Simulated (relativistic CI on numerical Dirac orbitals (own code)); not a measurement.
# Rn7+: computed level list

Computed by Dirac-Coulomb-Breit CI, separate exchange-only KLI orbitals for each configuration, QED by a radiative potential, unscaled Slater integrals (own radial code, finite nucleus).

CI space (outside the closed core [Xe] 4f14): 5d10 6s, 5d10 6p, 5d10 6d, 5d9 6s2, 5d10 6f, 5d10 5f, 5d9 6s 5f, 5d10 6g, 5d10 7s, 5d9 6s 6p, 5d10 7p, 5d9 6s 5g. Double excitations out of closed p, d and f shells are left out; levels of such configurations are missing from the list, as are those of other unlisted configurations, and high levels can miss mixing partners.

The lowest level is 5d10 6s 2S_1/2, with 100 % of that term; Hund's rules for 5d10 6s give 2S with J = 1/2, in agreement.

| No. | Configuration | Term | J | E (cm⁻¹) | % | Next component (%) | Landé g | jj configuration (%) |
| --- | --- | --- | --- | --- | --- | --- | --- | --- |
| 1 | 5d10 6s | 2S | 1/2 | 0 | 100 |  | 2.002 | 6s (100) |
| 2 | 5d10 6p | 2P° | 1/2 | 115010 | 99 | 1 5d9 6s 5f 2P° | 0.665 | 6p1/2 (99) |
| 3 | 5d10 6p | 2P° | 3/2 | 166728 | 99 | 1 5d9 6s 5f 2P° | 1.334 | 6p3/2 (99) |
| 4 | 5d9 6s2 | 2D | 5/2 | 276733 | 100 |  | 1.199 | 5d5/2^5 (100) |
| 5 | 5d10 5f | 2F° | 5/2 | 297863 | 99 |  | 0.856 | 5f5/2 (99) |
| 6 | 5d10 5f | 2F° | 7/2 | 299141 | 100 |  | 1.143 | 5f7/2 (100) |
| 7 | 5d9 6s2 | 2D | 3/2 | 312448 | 96 | 4 5d10 6d 2D | 0.798 | 5d3/2^3 5d5/2^6 (96) |
| 8 | 5d10 6d | 2D | 3/2 | 332001 | 96 | 4 5d9 6s2 2D | 0.799 | 6d3/2 (96) |
| 9 | 5d10 6d | 2D | 5/2 | 338766 | 100 |  | 1.200 | 6d5/2 (100) |
| 10 | 5d9 6s 6p | 4P° | 5/2 | 369014 | 53 | 26 4D° | 1.416 | 5d5/2^5 6s 6p1/2 (97) |
| 11 | 5d9 6s 6p | 4F° | 7/2 | 381169 | 51 | 25 2F° | 1.259 | 5d5/2^5 6s 6p1/2 (92) |
| 12 | 5d9 6s 6p | 2F° | 5/2 | 381521 | 44 | 30 4F° | 1.074 | 5d5/2^5 6s 6p1/2 (88) |
| 13 | 5d10 7s | 2S | 1/2 | 381793 | 100 |  | 2.002 | 7s (100) |
| 14 | 5d9 6s 6p | 4D° | 3/2 | 385504 | 28 | 23 4P° | 1.200 | 5d5/2^5 6s 6p1/2 (87) |
| 15 | 5d9 6s 6p | 4F° | 3/2 | 407202 | 78 | 12 2D° | 0.545 | 5d3/2^3 5d5/2^6 6s 6p1/2 (94) |
| 16 | 5d9 6s 6p | 2F° | 5/2 | 419886 | 43 | 36 4F° | 1.013 | 5d3/2^3 5d5/2^6 6s 6p1/2 (83) |
| 17 | 5d9 6s 6p | 4P° | 3/2 | 420093 | 35 | 25 2D° | 1.277 | 5d3/2^3 5d5/2^6 6s 6p1/2 (76) |
| 18 | 5d9 6s 6p | 4D° | 1/2 | 421791 | 61 | 25 4P° | 0.752 | 5d3/2^3 5d5/2^6 6s 6p1/2 (76) |
| 19 | 5d9 6s 6p | 4F° | 9/2 | 422222 | 100 |  | 1.333 | 5d5/2^5 6s 6p3/2 (100) |
| 20 | 5d10 7p | 2P° | 1/2 | 429200 | 95 | 2 5d9 6s 6p 4D° | 0.682 | 7p1/2 (95) |
| 21 | 5d9 6s 6p | 4D° | 7/2 | 432827 | 68 | 22 2F° | 1.346 | 5d5/2^5 6s 6p3/2 (99) |
| 22 | 5d9 6s 6p | 2D° | 5/2 | 433056 | 49 | 27 4D° | 1.303 | 5d5/2^5 6s 6p3/2 (90) |
| 23 | 5d9 6s 6p | 2P° | 3/2 | 434110 | 44 | 29 2D° | 1.226 | 5d5/2^5 6s 6p3/2 (82) |
| 24 | 5d9 6s 6p | 2P° | 1/2 | 435863 | 87 | 11 4P° | 0.878 | 5d5/2^5 6s 6p3/2 (81) |
| 25 | 5d10 7p | 2P° | 3/2 | 448340 | 95 | 4 5d9 6s 6p 2P° | 1.329 | 7p3/2 (95) |
| 26 | 5d9 6s 6p | 4P° | 1/2 | 457788 | 62 | 25 4D° | 1.749 | 5d3/2^3 5d5/2^6 6s 6p3/2 (94) |
| 27 | 5d9 6s 6p | 2F° | 7/2 | 461823 | 71 | 29 4F° | 1.171 | 5d5/2^5 6s 6p3/2 (56) |
| 28 | 5d9 6s 6p | 2P° | 3/2 | 462694 | 54 | 21 2D° | 1.233 | 5d5/2^5 6s 6p3/2 (63) |
| 29 | 5d9 6s 6p | 4D° | 3/2 | 466803 | 44 | 36 2P° | 1.273 | 5d3/2^3 5d5/2^6 6s 6p3/2 (68) |
| 30 | 5d9 6s 6p | 2D° | 5/2 | 468511 | 43 | 38 4D° | 1.235 | 5d3/2^3 5d5/2^6 6s 6p3/2 (78) |
| 31 | 5d9 6s 6p | 2F° | 7/2 | 469045 | 81 | 10 4F° | 1.176 | 5d3/2^3 5d5/2^6 6s 6p3/2 (62) |
| 32 | 5d9 6s 6p | 2D° | 5/2 | 472692 | 68 | 24 2F° | 1.133 | 5d5/2^5 6s 6p3/2 (70) |
| 33 | 5d9 6s 6p | 2P° | 1/2 | 497674 | 89 | 10 4D° | 0.601 | 5d3/2^3 5d5/2^6 6s 6p3/2 (92) |
| 34 | 5d9 6s 6p | 2F° | 5/2 | 501390 | 72 | 18 2D° | 0.934 | 5d3/2^3 5d5/2^6 6s 6p3/2 (86) |
| 35 | 5d10 6f | 2F° | 5/2 | 505570 | 95 | 4 5d9 6s 6p 2F° | 0.859 | 6f5/2 (95) |
| 36 | 5d10 6f | 2F° | 7/2 | 506425 | 100 |  | 1.143 | 6f7/2 (100) |
| 37 | 5d9 6s 6p | 2D° | 3/2 | 508299 | 86 | 8 2P° | 0.846 | 5d3/2^3 5d5/2^6 6s 6p3/2 (89) |
| 38 | 5d9 6s 5f | 4P° | 1/2 | 541848 | 97 | 2 4D° | 2.593 | 5d5/2^5 6s 5f5/2 (94) |
| 39 | 5d9 6s 5f | 4P° | 3/2 | 545929 | 88 | 9 4D° | 1.668 | 5d5/2^5 6s 5f5/2 (72) |
| 40 | 5d9 6s 5f | 4P° | 5/2 | 552781 | 69 | 21 4D° | 1.513 | 5d5/2^5 6s 5f7/2 (61) |
| 41 | 5d9 6s 5f | 4H° | 13/2 | 554882 | 100 |  | 1.231 | 5d5/2^5 6s 5f7/2 (100) |
| 42 | 5d9 6s 5f | 4H° | 11/2 | 558041 | 79 | 18 2H° | 1.129 | 5d5/2^5 6s 5f5/2 (63) |
| 43 | 5d9 6s 5f | 2P° | 1/2 | 559887 | 78 | 21 4D° | 0.527 | 5d5/2^5 6s 5f5/2 (95) |
| 44 | 5d9 6s 5f | 4H° | 9/2 | 561947 | 56 | 36 2H° | 0.963 | 5d5/2^5 6s 5f5/2 (95) |
| 45 | 5d9 6s 5f | 4F° | 7/2 | 564042 | 50 | 42 4D° | 1.301 | 5d5/2^5 6s 5f5/2 (61) |
| 46 | 5d9 6s 5f | 4F° | 5/2 | 565095 | 47 | 24 2D° | 1.153 | 5d5/2^5 6s 5f5/2 (69) |
| 47 | 5d9 6s 5f | 2P° | 3/2 | 565930 | 36 | 33 4D° | 1.059 | 5d5/2^5 6s 5f5/2 (77) |
| 48 | 5d9 6s 5f | 2D° | 3/2 | 566411 | 49 | 27 4F° | 0.823 | 5d5/2^5 6s 5f7/2 (81) |
| 49 | 5d9 6s 5f | 4F° | 9/2 | 566576 | 77 | 16 4G° | 1.286 | 5d5/2^5 6s 5f7/2 (75) |
| 50 | 5d9 6s 5f | 4H° | 7/2 | 570890 | 35 | 30 2G° | 0.876 | 5d5/2^5 6s 5f5/2 (75) |
| 51 | 5d9 6s 5f | 4G° | 11/2 | 571637 | 53 | 47 2H° | 1.187 | 5d5/2^5 6s 5f7/2 (91) |
| 52 | 5d9 6s 5f | 2H° | 11/2 | 572283 | 72 | 28 4G° | 1.141 | 5d5/2^5 6s 5f7/2 (73) |
| 53 | 5d9 6s 5f | 4G° | 9/2 | 572796 | 33 | 32 2G° | 1.088 | 5d5/2^5 6s 5f5/2 (49) |
| 54 | 5d9 6s 5f | 2F° | 7/2 | 575184 | 29 | 27 4D° | 1.170 | 5d5/2^5 6s 5f7/2 (87) |
| 55 | 5d9 6s 5f | 2F° | 5/2 | 576597 | 41 | 23 2D° | 0.916 | 5d5/2^5 6s 5f5/2 (87) |
| 56 | 5d9 6s 5f | 4D° | 1/2 | 580990 | 76 | 21 2P° | 0.217 | 5d3/2^3 5d5/2^6 6s 5f5/2 (48) |
| 57 | 5d9 6s 5f | 2D° | 5/2 | 581981 | 46 | 31 2F° | 1.065 | 5d5/2^5 6s 5f7/2 (84) |
| 58 | 5d9 6s 5f | 2G° | 9/2 | 584570 | 68 | 27 2H° | 1.058 | 5d5/2^5 6s 5f7/2 (68) |
| 59 | 5d9 6s 5f | 2F° | 7/2 | 585152 | 74 | 21 2G° | 1.084 | 5d5/2^5 6s 5f7/2 (51) |
| 60 | 5d9 6s 5f | 4D° | 3/2 | 585287 | 50 | 29 2D° | 1.096 | 5d3/2^3 5d5/2^6 6s 5f5/2 (33) |
| 61 | 5d9 6s 5f | 2D° | 5/2 | 593958 | 39 | 29 4D° | 1.320 | 5d3/2^3 5d5/2^6 6s 5f7/2 (79) |
| 62 | 5d9 6s 5f | 4H° | 7/2 | 595125 | 57 | 24 2G° | 0.785 | 5d3/2^3 5d5/2^6 6s 5f5/2 (82) |
| 63 | 5d9 6s 5f | 4H° | 9/2 | 598397 | 39 | 34 2H° | 0.999 | 5d3/2^3 5d5/2^6 6s 5f5/2 (53) |
| 64 | 5d9 6s 5f | 2D° | 3/2 | 600789 | 50 | 33 4F° | 0.758 | 5d3/2^3 5d5/2^6 6s 5f5/2 (85) |
| 65 | 5d9 6s 5f | 2H° | 11/2 | 602484 | 64 | 20 4H° | 1.129 | 5d3/2^3 5d5/2^6 6s 5f7/2 (97) |
| 66 | 5d9 6s 5f | 4F° | 5/2 | 603285 | 40 | 22 4G° | 0.988 | 5d3/2^3 5d5/2^6 6s 5f5/2 (67) |
| 67 | 5d9 6s 5f | 2D° | 3/2 | 605310 | 57 | 19 2P° | 0.865 | 5d3/2^3 5d5/2^6 6s 5f7/2 (68) |
| 68 | 5d9 6s 5f | 4G° | 7/2 | 606486 | 30 | 27 4F° | 1.100 | 5d3/2^3 5d5/2^6 6s 5f7/2 (83) |
| 69 | 5d9 6s 5f | 2H° | 9/2 | 609231 | 46 | 34 2G° | 1.041 | 5d3/2^3 5d5/2^6 6s 5f7/2 (58) |
| 70 | 5d9 6s 5f | 2F° | 5/2 | 611733 | 51 | 43 4G° | 0.761 | 5d3/2^3 5d5/2^6 6s 5f5/2 (90) |

Energies count from the lowest computed level; ° marks odd parity. Filled j subshells are mostly left out of the jj labels.

The mean weight of the leading LS term, summed over parents, in these 70 levels is 67 %, and that of the leading jj configuration (from the same eigenvectors) 82 %, so jj coupling describes them better and the LS labels are nominal.

At this charge configurations can still be misplaced by up to about 7 % of their energy. Levels and lines within the n = 5 or 6 shells can be off by up to 10 % or somewhat more, and those that change n by about 2 %, since core polarisation is missing. Levels that differ in their count of f electrons can be misplaced by several ten thousand cm⁻¹, since the correlation energy of f electrons is missing or only estimated; rates across such gaps can be off by orders of magnitude.

LS names give the leading component of a level, which can be under half, so a name can repeat, a term be missing and a line seem to break the LS rules.

Time and hardware: the run behind this needed 0.86 s of wall time on one thread of Intel Xeon 6975P-C (Granite Rapids). The host was shared with other jobs.
